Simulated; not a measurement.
Ionisation ladder of molybdenum, from Mo22+ to Mo41+. Each ion is in the ground configuration listed by NIST, and IE = E(next ion) - E(this ion), with E = 0 for the bare nucleus. All-electron calculation, scalar-relativistic Kohn-Sham, PBE, spin-polarised, spherical densities, finite nucleus; open shells are filled with parallel spins first (spin-orbit coupling, left out, can overturn this in heavy ions); Fermi nuclear charge, rms radius 4.4091 fm. Program: a radial shooting solver on a logarithmic mesh with Libxc functionals.

species	configuration	E (hartree)	IE, Delta-SCF (eV)	-e(HOMO) (eV)	HOMO	<r> HOMO (bohr)	IE, NIST (eV)	kind	error (eV)
Mo22+	[Ar] 3d2	-3762.59301	1016.6	985.26	3d up	0.349	1019	theory	-2.4
Mo23+	[Ar] 3d1	-3725.23353	1080.4	1048.5	3d up	0.344	1082	theory	-1.6
Mo24+	[Ar]	-3685.53052	1272.8	1244.1	3p	0.377	1263	semi-emp.	+9.8
Mo25+	[Ne] 3s2 3p5	-3638.75730	1330.7	1302.1	3p down	0.374	1320	semi-emp.	+11.1
Mo26+	[Ne] 3s2 3p4	-3589.85572	1388.0	1359.9	3p down	0.370	1385	semi-emp.	+2.9
Mo27+	[Ne] 3s2 3p3	-3538.84609	1464.8	1434.8	3p up	0.366	1462	semi-emp.	+2.8
Mo28+	[Ne] 3s2 3p2	-3485.01589	1525.4	1495.5	3p up	0.363	1537	semi-emp.	-11.6
Mo29+	[Ne] 3s2 3p1	-3428.95937	1585.3	1555.8	3p up	0.360	1587	semi-emp.	-1.7
Mo30+	[Ne] 3s2	-3370.70068	1730.5	1703.3	3s	0.368	1730	semi-emp.	+0.4
Mo31+	[Ne] 3s1	-3307.10770	1796.1	1768.6	3s up	0.366	1790.9	semi-emp.	+5.2
Mo32+	[Ne]	-3241.10274	4293.3	4209.9	2p	0.131	4259	semi-emp.	+34.3
Mo33+	[He] 2s2 2p5	-3083.32816	4462.0	4378.8	2p down	0.129	4430	semi-emp.	+32.0
Mo34+	[He] 2s2 2p4	-2919.35153	4628.9	4547.0	2p down	0.128	4618	semi-emp.	+10.9
Mo35+	[He] 2s2 2p3	-2749.24127	4857.4	4769.3	2p up	0.126	4800	semi-emp.	+57.4
Mo36+	[He] 2s2 2p2	-2570.73469	5035.1	4947.2	2p up	0.125	5084	semi-emp.	-48.9
Mo37+	[He] 2s2 2p1	-2385.69853	5210.6	5124.2	2p up	0.124	5287	semi-emp.	-76.4
Mo38+	[He] 2s2	-2194.21293	5551.1	5485.2	2s	0.144	5548	semi-emp.	+3.1
Mo39+	[He] 2s1	-1990.21482	5722.1	5655.5	2s up	0.143	5713.2	theory	+8.9
Mo40+	[He]	-1779.93100	23849	23582	1s	0.0349	23810.7	theory	+38.6
Mo41+	1s1	-903.48870	24585	24315	1s up	0.0346	24572.2	theory	+13.0

Reference values: NIST Atomic Spectra Database (exp. = measured, semi-emp. = semi-empirical, theory = theoretical value adopted there). Errors are taken from the NIST values before rounding. The ionisation energy per charge of the ion left behind rises most, in proportion, at Mo40+ ([He]), from 143.05 to 581.69 eV. Against the entries that are not theoretical the mean signed error is +0.1 % and the largest -1.4 %. Open shells are spherical and high-spin; term and fine-structure splittings are not resolved.

Time and hardware: 20 timed runs behind this needed 0.03 to 0.12 s of wall time each (median 0.08 s), on one thread (processor not recorded).
